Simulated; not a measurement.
Compare A (`C[O][SnH2][OH]`) with its isomer B (`[CH3][SnH]([OH])[OH]`).

Calculated with an electronic-structure code (gas phase, PBE0-D4/def2-TZVP geometries, no zero-point term in ΔE). CCSD(T)/CBS adds triple-zeta CCSD(T) − MP2 to the extrapolated MP2 energy (def2 sets, frozen cores). DFT in def2-TZVPP. B3LYP here is the variant with VWN-RPA as its local correlation; programs differ in this. Elements past krypton have def2 core potentials. For Sn outer-core shells are correlated without core-valence functions, which leaves a few kJ/mol of doubt a bond. One conformer a species, not always the lowest.

A:

Z-matrix (Å, degrees):
```
C
O 1 1.404
H 1 1.094 2 108.3
H 1 1.099 2 112.6 3 -118.8
H 1 1.099 2 112.6 3 118.8
Sn 2 1.962 1 121.3 3 -179.8
O 6 1.952 2 101.0 1 -179.9
H 6 1.706 2 110.0 1 -64.1
H 6 1.707 2 109.9 1 64.2
H 7 0.961 6 110.9 2 -0.5
```

B:

```xyz
10

C    -0.716   -1.417   -0.114
Sn    0.447    0.337   -0.373
O     1.701    0.611    1.118
O    -0.879    1.786   -0.274
H    -1.252   -1.648   -1.035
H    -1.437   -1.241    0.684
H    -0.072   -2.255    0.150
H     1.442    0.505   -1.747
H     1.267    0.659    1.973
H    -0.501    2.662   -0.382
```

Which is lower in electronic energy at CCSD(T)/CBS, and by how much? (An estimate is asked.)

Computed: B, by 25.6 kcal/mol.

Give E(B) − E(A) in kcal/mol with B3LYP-D4, r2SCAN-D4, HF/def2-TZVPP, PBE-D4, CCSD(T)/def2-TZVPP, ωB97M-V, CCSD/def2-TZVPP. (An estimate is asked.)

Computed: B3LYP-D4 -22.8, r2SCAN-D4 -24.0, HF/def2-TZVPP -20.1, PBE-D4 -23.8, CCSD(T)/def2-TZVPP -24.6, ωB97M-V -23.9, CCSD/def2-TZVPP -24.2. None reverses the order clearly.

Largest T1 diagnostic: 0.014.

In def2-TZVPP, CCSD(T) changes the Hartree–Fock value by −4.5 kcal/mol (the triples alone add −0.5 kcal/mol) and MP2 changes it by −6.9 kcal/mol.

Wall-clock times of runs on species here (10 atoms): PBE-D4/def2-TZVPP single point (2 runs), 1.8 to 2.8 s each on 2 to 4 threads; r2SCAN-D4/def2-TZVPP single point (2 runs), 3.4 to 5.5 s each on 2 to 4 threads; wB97M-V/def2-TZVPP single point (2 runs), 8.5 to 12 s each on 2 to 4 threads; PBE0-D4/def2-TZVP vibrational analysis, 1.7 min on 4 threads. The processor was AMD EPYC 7R13 (where recorded). Some hosts were shared with other jobs. The program was a development build.
